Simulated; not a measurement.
`NC#[C][SnH2][OH]` + H₂S → `[OH][SnH2][SH]` + `C#CN`  (ligand exchange at the Sn–C bond)

Isolated molecules relaxed with PBE0-D4/def2-TZVP; ΔE leaves out vibrations. CBS: MP2 limit from def2 TZ/QZ plus the TZ coupled-cluster correction, frozen cores. This one scheme is used for every species. DFT in def2-TZVPP. B3LYP here is the variant with VWN-RPA as its local correlation; programs differ in this. def2 core potentials past Kr. For Sn outer-core shells are correlated without core-valence functions, which leaves a few kJ/mol of doubt a bond. Each species was taken in one conformer, which may not be the lowest.

```tsv
level	ΔE (kJ/mol)	difference from CCSD(T)/CBS
PBE-D4	-45.7	-5.5
B3LYP-D4	-44.3	-4.1
ωB97X-V	-39.6	0.6
ωB97M-V	-41.0	-0.8
PBE	-45.9	-5.7
r2SCAN	-43.9	-3.7
PBE0	-44.2	-4.0
B3LYP	-44.3	-4.1
HF/def2-TZVPP	-38.6	1.6
HF/CBS(def2)	-39.0	1.2
CCSD(T)/CBS	-40.2	0
```

Largest T1 diagnostic among the species: 0.014.

In def2-TZVPP, CCSD(T) changes the Hartree–Fock value by +7.6 kJ/mol (the triples alone add +0.7 kJ/mol) and MP2 changes it by +6.2 kJ/mol.

CCSD(T)/CBS has its own doubt, a few kJ/mol and more with outer-core shells, so smaller differences from it don't rank the levels.

Wall times of runs on species here (3 to 10 atoms): PBE-D4/def2-TZVPP single point (4 runs), 0.2 to 2 s each; PBE0-D4/def2-TZVP relaxation (4 runs), 0.6 to 59 s each. They ran on 2 to 4 threads of AMD EPYC 9B14 or Intel Xeon at 2.6 GHz (where recorded). Some hosts were shared, so the times are rough. The program was a development build.
